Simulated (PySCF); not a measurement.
# Dipole polarisabilities along the 6p block

Calculated with PySCF 2.14 for the ground configurations, without spin-orbit coupling: coupled response for Hartree-Fock and DFT. Mean α in bohr³, C₆ of like pairs in atomic units.

```tsv
species	α UHF	α PBE	α PBE0	α recommended (Schwerdtfeger and Nagle)	C₆ UHF	C₆ PBE	C₆ PBE0
Tl [Xe] 4f14 5d10 6s2 6p1 (aug-cc-pwCVTZ-PP with ECP60MDF, ECP)	76.91	85.19	78.62	50 ± 2	838.8	886.9	824.2
Pb [Xe] 4f14 5d10 6s2 6p2 (aug-cc-pwCVTZ-PP with ECP60MDF, ECP)	62.79	69.35	65.14	47 ± 3	744.9	813.4	761.8
Bi [Xe] 4f14 5d10 6s2 6p3 (aug-cc-pwCVTZ-DK3, spin-free X2C)	49.90	54.97	52.10	48 ± 4	604.8	667.8	629.2
Po [Xe] 4f14 5d10 6s2 6p4 (aug-cc-pwCVTZ-DK3, spin-free X2C)	44.31	48.54	46.33	44 ± 4	544.6	603.0	571.4
At [Xe] 4f14 5d10 6s2 6p5 (aug-cc-pwCVTZ-PP with ECP60MDF, ECP)	38.15	41.56	39.87	42 ± 4	469.9	518.9	494.4
Rn [Rn] (aug-cc-pwCVTZ-DK3, spin-free X2C)	32.59	35.29	34.00	35 ± 2	399.4	438.8	419.7
```

Hartree-Fock lacks correlation. All values carry a basis error, and heavy open shells lack spin-orbit coupling.
